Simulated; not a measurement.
Numerical settings for neutral flerovium, [Rn] 5f14 6d10 7s2 7p2. Calculated with a radial shooting solver on a logarithmic mesh with Libxc functionals: Dirac Kohn-Sham, PBEsol, spin-unpolarised, spherical densities, finite nucleus; open shells fill j = l - 1/2 first; Fermi nuclear charge, rms radius 6.1 fm (estimated from 0.836 A^(1/3) + 0.57 fm). The defaults (mesh step 0.008 in ln r, mesh end at 40 bohr or more with all orbitals vanishing there, Anderson mixing 0.5 over 9 steps, residual threshold near 1e-9 with the energy settled to 1e-9 hartree or 1e-11 of itself, here a cap of 84 iterations) give E = -49734.998 hartree and 7p1/2 at -4.945 eV in 15 iterations. Times are rough (one thread of a shared host). Changes against that run (0 stands for a change within the tolerance of the run):

| setting | iterations | converged | E (mhartree) | e(7p1/2) (meV) | CPU (s) |
|---|---|---|---|---|---|
| mesh step in ln r 0.02 | 15 | yes | +0.00617 | 0 | 0.14 |
| mesh step in ln r 0.012 | 15 | yes | 0 | 0 | 0.21 |
| mesh step in ln r 0.08 | 2 | no | diverged | - | 0.03 |
| mesh end (bohr) 3 | 14 | level above zero | +2.64e+03 | +2.44e+04 | 0.2 |
| mesh end (bohr) 2 | 14 | level above zero | +2.42e+04 | +1.3e+05 | 0.2 |
| residual threshold 1e-05 | 10 | yes | 0 | +0.133 | 0.24 |
| residual threshold 0.001 | 9 | yes | 0 | +1.58 | 0.22 |
| mixing 1 | 13 | yes | 0 | 0 | 0.27 |
| linear mixing, mixing 0.8 | 84 | no | +10.3 | +339 | 1.7 |
| linear mixing, mixing 0.05 | 84 | no | +0.482 | -55 | 1.3 |
| mixing history 3 | 17 | yes | 0 | 0 | 0.32 |
| iteration cap 8 | 8 | no | 0 | +1.58 | 0.17 |

Settled on a wrong energy, with an occupied level pushed above zero by the early mesh end: mesh end (bohr) 3 (+2.64 hartree); mesh end (bohr) 2 (+24.2 hartree). Apart from these: no run marked as converged misses the energy by more than 1 mhartree. A mesh that ends early acts as a hard wall.

Hardware used for the timed runs behind this: one thread of Arm Neoverse N1. The machines were shared with other jobs.
